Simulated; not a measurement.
C$_{6}$H$_{8}$, charge +1, doublet, at a GFN2-xTB geometry (a state made from the parent by changing its charge; the spin is typed, not shown lowest). Base run: CCSD/def2-SVP run with an electronic-structure code.

Here is a job for the program.
Input:
```yaml
crystal:
  periodic: [false, false, false]
  atoms:
    - {symbol: C, position_ang: [0.33777859, -1.27119403, 0.50830410]}
    - {symbol: C, position_ang: [1.38619386, -0.46392341, 0.15904041]}
    - {symbol: C, position_ang: [1.15760842, 0.83601018, -0.35083035]}
    - {symbol: C, position_ang: [-0.11673432, 1.30352659, -0.52496973]}
    - {symbol: C, position_ang: [-1.31124526, 0.51800755, -0.20693935]}
    - {symbol: C, position_ang: [-1.06417492, -0.86546475, 0.38603412]}
    - {symbol: H, position_ang: [0.52791845, -2.25931872, 0.90506448]}
    - {symbol: H, position_ang: [2.40255978, -0.81093719, 0.27238558]}
    - {symbol: H, position_ang: [2.00489873, 1.45562446, -0.60468586]}
    - {symbol: H, position_ang: [-0.27631911, 2.29612063, -0.92403381]}
    - {symbol: H, position_ang: [-1.91711012, 0.44762770, -1.12389881]}
    - {symbol: H, position_ang: [-1.95544290, 1.11993296, 0.45097914]}
    - {symbol: H, position_ang: [-1.59954793, -1.63992818, -0.18295065]}
    - {symbol: H, position_ang: [-1.52351506, -0.95089445, 1.38330471]}
basis:
  gaussian:
    orbitals: def2-SVP
total_charge: 1
magnetization: {spin_polarized: true, initial_magnetization: 1}
correlation: {method: ccsd}
```

Each row names what was changed in the base input (with any setting that the change needs).

```
change                                                             ΔE vs base (mEh)  MP2 correlation (Eh)  CC correlation without the perturbative part (Eh)  basis functions  core-seconds (rough)                outcome
-----------------------------------------------------------------  ----------------  --------------------  -------------------------------------------------  ---------------  --------------------  ---------------------
base                                                                          0.000              -0.75073                                           -0.81680              124                    40              converged
electrons = outside_noble_gas                                                 0.000              -0.75073                                           -0.81680              124                    40              converged
reference functional = pbe0                                                   4.292                     -                                           -0.84250              124                    40              converged
method = ccsd_t                                                             -30.677              -0.75073                                           -0.81680              124                    70              converged
method = bccd                                                                 1.407              -0.75073                                           -0.81540              124                    50              converged
method = bccd_t                                                             -31.153              -0.75073                                           -0.81540              124                    90              converged
diis_vectors = 2                                                              0.000              -0.75073                                           -0.81680              124                    40              converged
lower_state_search = off                                                      0.000              -0.75073                                           -0.81680              124                    30              converged
fitting = cc-pVTZ-JKFIT (mean field), cc-pVTZ-RIFIT (correlation)             0.048              -0.75066                                           -0.81678              124                    30              converged
accuracy = high                                                                   -                     -                                                  -                -                     -  cut at the time limit
```
